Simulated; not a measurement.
The numbers below are computed, except where a source is named.
Correlation energies from several functionals, in hartree. Species: B+ [He] 2s2; Ra2+ [Rn]. Level of theory: non-relativistic Kohn-Sham, PBE, spin-polarised, spherical densities, point nucleus (a radial shooting solver on a logarithmic mesh with Libxc functionals). Every spin shell is full or empty, so the densities are truly spherical. Functionals are evaluated on that one density, not self-consistently.

functional         B+     Ra2+
PW92         -0.25217  -9.1254
VWN5         -0.25314  -9.1615
Wigner       -0.19358  -4.6659
P86          -0.10104  -6.0623
AM05         -0.22108  -8.6126
revTPSS     -0.098799  -5.4366
SCAN        -0.091128  -5.4160
Tao-Mo      -0.070574  -5.2781

Of two timed runs behind this, the shorter took 0.1 s of wall time and the longer 0.35 s, on one thread (processor not recorded).
